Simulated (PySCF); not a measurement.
C2H4Si2 (charge 0, multiplicity 1)

Calculation: B3LYP-D3(BJ)/def2-TZVP // PBE0-D4/def2-TZVP (PySCF 2.14.0). In this run the bonds changed from the drawn structure C1=[SiH][SiH]=C1.

```json
{
 "HOMO": "-5.97 eV",
 "dipole_moment": "2.35 D",
 "LUMO": "-2.06 eV",
 "HOMO–LUMO gap": "3.91 eV",
 "S1 excitation (TDA)": "3.08 eV",
 "S1 oscillator strength": "0.010",
 "brightest of the four lowest singlets (TDA)": "5.07 eV",
 "T1 excitation (TDA)": "2.53 eV",
 "S1–T1 gap (TDA)": "0.56 eV",
 "vertical ionisation energy (Delta-SCF)": "8.08 eV",
 "total_energy": "-657.5877 Ha",
 "cost": "around 80 core-seconds (rough)"
}
```

```xyz
8

C      0.5941    -1.0169    -0.5067
Si     1.0266     0.6825    -0.1379
Si    -1.1165     1.3286    -0.6229
C     -0.6175    -0.5296    -0.1230
H      0.9524    -2.0368    -0.5280
H      2.0503     0.8029     0.9514
H     -1.3744     1.8286     0.7988
H     -1.3583    -1.1215     0.4181
```
Charge 0, spin multiplicity 1.
